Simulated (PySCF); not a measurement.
**Ac⁸³⁺ (actinium, charge +83): UHF calculation**

Configuration: [He] 2s2 2p2, high-spin 3P determinant. Calculation: PySCF 2.14, in an uncontracted even-tempered set (15 s from 70 bohr⁻², ratio 2.5; 11 p from 91 bohr⁻², ratio 2.5; 5 d from 330 bohr⁻², ratio 2.7; 4 f from 500 bohr⁻², ratio 2.7); the spin-free X2C one-electron Hamiltonian (Gaussian nucleus).

| Property | Result |
| --- | --- |
| Total energy | -13077.102913 hartree |
| One-electron energy | -13420.8050 hartree |
| Hartree (Coulomb) energy | 468.4038 hartree |
| Exchange energy | -124.7017 hartree |
| ⟨S²⟩ | 2.0000 |
| ⟨L²⟩ | 2.000 |
| Sum of ⟨r⟩ | 0.2468 bohr |
| Sum of ⟨r²⟩ | 0.01522 bohr² |
| Traceless quadrupole moment −½Σ⟨3z² − r²⟩ along its main axis | 0.00135 e·bohr² |

| shell | electrons | mean orbital energy (eV) | rms radius, mean of both spins (bohr) |
| --- | --- | --- | --- |
| 1s α | 1 | -117904.0 | 0.0160 |
| 1s β | 1 | -117823.4 | 0.0160 |
| 2s α | 1 | -29182.8 | 0.0630 |
| 2s β | 1 | -29018.1 | 0.0630 |
| 2p α | 2 | -26282.6 | 0.0582 |

Spin-orbit coupling is strong in this species (close to jj coupling), so the high-spin LS determinant is a model state, not a physical level.

Densities and radii are taken from the X2C orbitals without a picture-change correction, which distorts them close to the nucleus.

Spin-orbit constants ζ (cm⁻¹) from the X2C one-electron operator on these orbitals: bare nucleus, nucleus screened by l(l+1)(2l+1)/3 electrons, and screened by the Breit-Pauli mean field of the electrons.

```tsv
shell	bare	screened nucleus	mean field
2p	16880000	16510000	16440000
```

To first order the Landé constant is A = 8222000 cm⁻¹, so the lowest level has J = 0 and lies 2040 eV below the centre of the term. This holds in LS coupling only, and this species is close to jj coupling.
